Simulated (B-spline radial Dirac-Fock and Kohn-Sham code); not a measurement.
**Kohn-Sham estimates against Dirac-Fock for the levels of Lr⁹⁸⁺**

System: the Lr⁹⁸⁺ ion, [He] 2s2 2p1.

The density-functional columns are spherical, spin-unpolarised Dirac-Kohn-Sham results without Breit or QED terms: −ε is minus the orbital energy of the initial state and ΔSCF the difference of two total energies. The reference in the last column comes from Dirac-Fock (average of configuration) total-energy differences with a finite nucleus, the Breit interaction including its frequency dependence, and self-energy and vacuum-polarisation corrections. All numbers are from a B-spline atomic structure program, in eV; a selection of levels is shown. The Kohn-Sham columns are given as differences from the reference. For the 1s level of heavy atoms much of the gap between ΔSCF and the reference is the Breit and QED part, -956.7 eV here; for other levels the error of the functional can be larger.

```
    level  LDA −ε − DF  LDA ΔSCF − DF  Dirac-Fock
   K (1s)        -44.2         +989.2    167730.5
  L1 (2s)        -90.4         +162.1     42650.9
L2,3 (2p)       -203.5          +63.8     37443.1
```

Values without a named source are computed, but for edge energies of neutral atoms, which are taken from tables.
